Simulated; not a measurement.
Reactions of GeH6OSSi, SMILES `[OH][GeH2][SiH2]S`.

Isolated molecules relaxed with PBE0-D4/def2-TZVP; ΔE leaves out vibrations. CCSD(T)/CBS is the MP2 limit (def2-TZVPP, def2-QZVPP) plus CCSD(T) − MP2 in def2-TZVPP, frozen cores. This one scheme is used for every species. DFT in def2-TZVPP. B3LYP here is the variant with VWN-RPA as its local correlation; programs differ in this. For Ge outer-core shells are correlated without core-valence functions, which leaves a few kJ/mol of doubt a bond. Scalar relativity is left out up to krypton. Each species was taken in one conformer, which may not be the lowest.

```tsv
reaction	CCSD(T)/CBS(def2) (kJ/mol)
`[OH][GeH2][SiH2]S` + `C=C[SiH](O)O[SiH2]O` → `C=C[SiH](O)[GeH2][OH]` + `O[SiH2]O[SiH2]S`	19
`[OH][GeH2][SiH2]S` + `N[SiH](O)F` → `[OH][GeH2][NH][SiH](O)F` + `[SiH3]S`	?
`[OH][GeH2][SiH2]S` + `CO[SiH3]` → `CO[SiH2]S` + `[OH][GeH2][SiH3]`	-4
`[OH][GeH2][SiH2]S` + `OC(F)[SiH3]` → `FC([SiH3])[SiH2]S` + `[OH][GeH2][OH]`	?
`[OH][GeH2][SiH2]S` + `C[Si]N` → `C[SiH2][GeH2][OH]` + `N[Si]S`	-45
`[OH][GeH2][SiH2]S` + `O[SiH](F)F` → `F[SiH](F)O[SiH2]S` + `[OH][GeH3]`	-95
`[OH][GeH2][SiH2]S` + `O[SiH2][SiH3]` → `[SiH3][SiH2]O[SiH2]S` + `[OH][GeH3]`	?
`[OH][GeH2][SiH2]S` + `B[SiH2]C[SiH3]` → `[OH][GeH2][SiH2][SiH3]` + `B[SiH2]CS`	114
`[OH][GeH2][SiH2]S` + `N=C(O)O` → `N=[C](O)[GeH2][OH]` + `O[SiH2]S`	-99
`[OH][GeH2][SiH2]S` + CH₃OH → `CO[SiH2]S` + `[OH][GeH3]`	-77
```

Question: Fill in the missing values. (Estimate.)

Answer: the program gave: `[OH][GeH2][SiH2]S` + `N[SiH](O)F` → `[OH][GeH2][NH][SiH](O)F` + `[SiH3]S`: -22.0 kJ/mol; `[OH][GeH2][SiH2]S` + `OC(F)[SiH3]` → `FC([SiH3])[SiH2]S` + `[OH][GeH2][OH]`: -71.9 kJ/mol; `[OH][GeH2][SiH2]S` + `O[SiH2][SiH3]` → `[SiH3][SiH2]O[SiH2]S` + `[OH][GeH3]`: -102.6 kJ/mol.

Largest T1 diagnostic: 0.014, for `N[Si]S`.

Wall times of runs on species here (6 to 15 atoms): PBE0-D4/def2-TZVPP single point (28 runs), 0.4 to 11 s each on 2 to 4 threads, plus one NVIDIA H100 GPU for 3 of the runs; PBE0-D4/def2-TZVP vibrational analysis (19 runs), 11 s to 5.7 min each on 2 to 4 threads, plus one NVIDIA H100 GPU for one of the runs. They ran on various AMD EPYC, Arm Neoverse and Intel Xeon processors (where recorded). Some hosts and some GPUs were shared with other jobs. The program was a development build.
